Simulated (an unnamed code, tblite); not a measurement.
Experiment: gas-phase ionisation energy of W(CO)6 (WC6O6), 8.38 eV (lowest vertical ionisation energy; Literature value quoted in passing; measurement method not stated in the passage). Source: an earlier photoionisation (earlier work) measurement quoted in Comprehensive investigation of the electronic excitation of W(CO)6 by photoabsorption and theoretical analysis in the energy region from 3.9 to 10.8 eV, 2017 (pmc:5669226).

Computed vertical ionisation energy of W(CO)6 (WC₆O₆). Total charge 0; singlet. The ion is a doublet. Geometry: r2SCAN-D4/def2-SVP. The unnamed code on 4 threads of Intel Xeon 6975P-C on a shared host; times are rough and summed over both states.

Cartesian coordinates in Å:
```
W -0.0002 -0.0002 -0.0001
C 0.4728 1.4747 -1.3800
O 0.7356 2.2913 -2.1438
C -0.4732 -1.4744 1.3806
O -0.7354 -2.2901 2.1456
C -2.0001 0.1409 -0.5330
O -3.1076 0.2183 -0.8276
C 1.9994 -0.1424 0.5333
O 3.1067 -0.2212 0.8285
C -0.2846 1.4523 1.4534
O -0.4413 2.2568 2.2581
C 0.2848 -1.4516 -1.4546
O 0.4430 -2.2545 -2.2606
```

In the def2 sets W takes a core potential; there is no spin–orbit coupling. The xTB rows come from tblite.

```csv
level,wall time,ionisation energy (eV),computed − measured (eV)
GFN1-xTB,-,15.13,6.75
GFN2-xTB,-,12.99,4.61
PBE-D4/def2-TZVP,35 s,8.82,0.44
r2SCAN-D4/def2-TZVP (with forces),64 s,8.85,0.47
PBE0-D4/def2-TZVP,3.2 min,8.76,0.38
```

Closest: PBE0-D4/def2-TZVP. Raw xTB energies of ions are shifted by several eV. The computed values are electronic, without zero-point energy or spin–orbit coupling, which matters for W.
